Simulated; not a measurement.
Reactions of `FB(Cl)Cl`.

Gas-phase electronic energies from the program, PBE0-D4/def2-TZVP geometries. CBS: MP2 limit from def2 TZ/QZ plus the TZ coupled-cluster correction, frozen cores. Small cases extrapolate CCSD(T) itself. No spin–orbit coupling; open shells (•) take unrestricted orbitals. Spin–orbit coupling would lower the free atoms: a little for Cl, F. Elements past krypton have def2 core potentials. For Br, I, In outer-core shells are correlated without core-valence functions, so the limit isn't a true one: a few kJ/mol of doubt a bond, and 10 to 20 or more in all where bonds break to atoms. Scalar relativity is left out up to krypton. One conformer a species, not always the lowest.

Order these by ΔE at CCSD(T)/CBS, lowest first. (Best estimate.)
A. `FB(Cl)Cl` → `F[B]Cl`• + Cl•
B. `FB(Cl)Cl` + `N#C[Si](Cl)(Cl)Cl` → `ClB(Cl)Cl` + `N#C[Si](F)(Cl)Cl`
C. `FB(Cl)Cl` + `[SH][Al]([Cl])[Br]` → `ClB(Cl)Br` + `[F][Al]([SH])[Cl]`
D. `FB(Cl)Cl` + `COBCl` → `COBB(F)Cl` + Cl₂
E. `FB(Cl)Cl` + `[InH2][B]1CN1` → `ClB(Cl)B1CN1` + `[F][InH2]`
F. `FB(Cl)Cl` + `BP[SiH](C)F` → `BPB(F)Cl` + `C[SiH](F)Cl`
G. `FB(Cl)Cl` + `BrI` → `ClB(Cl)I` + `FBr`
H. `FB(Cl)Cl` → `Cl[B]Cl`• + F•

F (-7.2 kcal/mol), B (+1.9 kcal/mol), C (+10.5 kcal/mol), E (+14.3 kcal/mol), G (+68.4 kcal/mol), D (+86.1 kcal/mol), A (+122.6 kcal/mol), H (+167.9 kcal/mol).

Largest T1 diagnostic: 0.016, for `[F][InH2]`.

Extrapolated directly: `FB(Cl)Cl` → `Cl[B]Cl`• + F•; `FB(Cl)Cl` → `F[B]Cl`• + Cl•.

Wall-clock times of runs on species here (2 to 12 atoms): PBE0-D4/def2-TZVP relaxation (21 runs), 2.9 s to 2.5 min each; PBE0-D4/def2-TZVP vibrational analysis (21 runs), 4.2 s to 3.8 min each. They ran on 2 to 4 threads of various AMD EPYC, Arm Neoverse and Intel Xeon processors (where recorded). Some hosts were shared, so the times are rough. The program was a development build.
